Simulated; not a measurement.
Ionisation ladder of scandium, from Sc to Sc20+. Each ion is in the ground configuration listed by NIST, and IE = E(next ion) - E(this ion), with E = 0 for the bare nucleus. All-electron calculation, scalar-relativistic Kohn-Sham, LDA (Slater exchange, VWN5 correlation), spin-polarised, spherical densities, finite nucleus; open shells are filled with parallel spins first; Fermi nuclear charge, rms radius 3.5459 fm. Program: a radial shooting solver on a logarithmic mesh with Libxc functionals.

species  configuration  E (hartree)  IE, Delta-SCF (eV)  -e(HOMO) (eV)     HOMO  <r> HOMO (bohr)  IE, NIST (eV)       kind  error (eV)
Sc        [Ar] 3d1 4s2   -762.33177               6.642          3.698    3d up             1.83          6.561       exp.      +0.080
Sc+       [Ar] 3d1 4s1   -762.08768              13.327         10.406    4s up             3.29         12.800       exp.      +0.527
Sc2+          [Ar] 3d1   -761.59793              25.304         18.500    3d up             1.55         24.757       exp.      +0.548
Sc3+              [Ar]   -760.66801              73.581         64.645       3p             1.13         73.489       exp.      +0.092
Sc4+      [Ne] 3s2 3p5   -757.96394              92.012         82.680  3p down             1.09          91.95  semi-emp.      +0.062
Sc5+      [Ne] 3s2 3p4   -754.58257              111.04         101.47  3p down             1.06         110.68  semi-emp.        +0.4
Sc6+      [Ne] 3s2 3p3   -750.50178              136.85         126.27    3p up             1.02          138.0  semi-emp.        -1.1
Sc7+      [Ne] 3s2 3p2   -745.47248              158.46         147.57    3p up            0.988          158.1  semi-emp.        +0.4
Sc8+      [Ne] 3s2 3p1   -739.64934              180.45         169.44    3p up            0.961          180.0       exp.        +0.4
Sc9+          [Ne] 3s2   -733.01775              225.35         214.81       3s            0.926         225.18  semi-emp.        +0.2
Sc10+         [Ne] 3s1   -724.73622              250.80         240.25    3s up            0.906         249.80  semi-emp.        +1.0
Sc11+             [Ne]   -715.51938              687.30         652.37       2p            0.302          687.4       exp.        -0.1
Sc12+     [He] 2s2 2p5   -690.26154              758.30         722.67  2p down            0.295            758  semi-emp.        +0.6
Sc13+     [He] 2s2 2p4   -662.39464              829.86         794.21  2p down            0.288            833  semi-emp.        -3.3
Sc14+     [He] 2s2 2p3   -631.89778              930.06         890.63    2p up            0.279            927  semi-emp.        +3.6
Sc15+     [He] 2s2 2p2   -597.71887              1009.9         969.88    2p up            0.273         1008.6  semi-emp.        +1.3
Sc16+     [He] 2s2 2p1   -560.60618              1089.9         1050.1    2p up            0.268         1093.5  semi-emp.        -3.6
Sc17+         [He] 2s2   -520.55128              1207.6         1177.0       2s            0.306         1213.1  semi-emp.        -5.5
Sc18+         [He] 2s1   -476.17441              1286.5         1255.9    2s up            0.302         1288.0     theory        -1.5
Sc19+             [He]   -428.89734              5659.0         5533.1       1s           0.0724         5674.9     theory       -15.9
Sc20+              1s1   -220.93136              6011.8         5883.7    1s up           0.0711         6033.8     theory       -21.9

Reference values: NIST Atomic Spectra Database (exp. = measured, semi-emp. = semi-empirical, theory = theoretical value adopted there). Errors are taken from the NIST values before rounding. The ionisation energy per charge of the ion left behind rises most, in proportion, at Sc19+ ([He]), from 67.709 to 282.95 eV. Against the entries that are not theoretical the mean signed error is +0.4 % and the largest +4.1 %. Open shells are spherical and high-spin; term and fine-structure splittings are not resolved.

Timing: 21 timed runs behind this took 0.01 to 0.13 s of wall time each (median 0.07 s), on one thread (processor not recorded).
